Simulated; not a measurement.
**MP2, SCS-MP2 and SOS-MP2 from spin components**

System: benzyl cation, C7H7, charge +1, singlet, geometry from GFN2-xTB. The reference is restricted Hartree–Fock, which is unstable here towards a spin-polarized solution. Level: MP2/6-31G* in the program. Sums are taken with unrounded values, so a last digit can differ.

Here is a job for the program.
Input:
```yaml
crystal:
  periodic: [false, false, false]
  atoms:
    - {symbol: C, position_ang: [2.34129826, -0.21655659, 0.05068225]}
    - {symbol: C, position_ang: [0.98372128, -0.09098855, 0.02129468]}
    - {symbol: C, position_ang: [0.36545783, 1.20304643, -0.09717360]}
    - {symbol: C, position_ang: [-0.99884820, 1.31494941, -0.12549295]}
    - {symbol: C, position_ang: [-1.79670657, 0.16618500, -0.03889343]}
    - {symbol: C, position_ang: [-1.22744224, -1.10903038, 0.07730028]}
    - {symbol: C, position_ang: [0.13419233, -1.24926119, 0.10798957]}
    - {symbol: H, position_ang: [2.99070435, 0.64507954, -0.01356934]}
    - {symbol: H, position_ang: [2.81836484, -1.18238495, 0.13931866]}
    - {symbol: H, position_ang: [0.99765768, 2.07642624, -0.16266020]}
    - {symbol: H, position_ang: [-1.46705020, 2.28376604, -0.21426102]}
    - {symbol: H, position_ang: [-2.87317149, 0.26575180, -0.06219574]}
    - {symbol: H, position_ang: [-1.86869580, -1.97522876, 0.14205189]}
    - {symbol: H, position_ang: [0.59215442, -2.22347469, 0.19707497]}
basis:
  gaussian:
    orbitals: 6-31G*
total_charge: 1
magnetization: {spin_polarized: false}
correlation: {method: mp2}
```

It gave an SCF energy of -268.886081 Eh, a same-spin correlation energy of -0.221443 Eh and an opposite-spin one of -0.634109 Eh.

Problem. Work out the MP2, SCS-MP2 (6/5 and 1/3) and SOS-MP2 (1.3 and 0) correlation and total energies.

Solution. MP2: -0.634109 + (-0.221443) = -0.855553 Eh, total -269.741634 Eh, as the program printed. SCS-MP2: 1.2 × (-0.634109) + (-0.221443)/3 = -0.834745 Eh, total -269.720827 Eh. SOS-MP2: 1.3 × (-0.634109) = -0.824342 Eh, total -269.710423 Eh. Opposite spins carry 74 % of the MP2 correlation; same-spin pairs are already kept apart by exchange.
